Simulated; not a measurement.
Results of a calculation; reference values are marked as such.
Species: He+. Configuration: 2p1 (not the ground configuration). Level of theory: Dirac Kohn-Sham, SOGGA, spin-unpolarised, spherical densities, point nucleus; open shells fill j = l - 1/2 first (a radial shooting solver on a logarithmic mesh with Libxc functionals).

Normalised radial functions P(r) = r R(r) (large component), r in bohr:

r         2p1/2   2p3/2
0.0301   0.0009  0.0009
0.03648  0.0014  0.0014
0.04384  0.0020  0.0020
0.05312  0.0028  0.0028
0.06386  0.0041  0.0041
0.07737  0.0059  0.0059
0.093    0.0084  0.0084
0.1118   0.0119  0.0119
0.1355   0.0170  0.0170
0.1628   0.0240  0.0240
0.1973   0.0340  0.0340
0.2371   0.0472  0.0472
0.2873   0.0660  0.0660
0.3454   0.0901  0.0901
0.4151   0.1217  0.1217
0.503    0.1643  0.1643
0.6046   0.2154  0.2154
0.7326   0.2790  0.2790
0.8806   0.3485  0.3484
1.067    0.4266  0.4265
1.283    0.5007  0.5006
1.542    0.5646  0.5646
1.868    0.6071  0.6071
2.245    0.6113  0.6113
2.721    0.5675  0.5675
3.27     0.4806  0.4806
3.963    0.3607  0.3607
4.763    0.2428  0.2428
5.725    0.1417  0.1417
6.937    0.0669  0.0669
8.338    0.0263  0.0263

2p1/2: eigenvalue -9.334 eV, 0 radial nodes, <r> = 2.60 bohr, 90 % of the charge inside 4.16 bohr. 2p3/2 (empty): eigenvalue -9.333 eV, 0 radial nodes, <r> = 2.60 bohr, 90 % of the charge inside 4.16 bohr.

Timing: the run behind this needed 0.04 s of wall time on one thread of Intel Xeon Platinum 8375C. The host was shared with other jobs, which can slow a run.
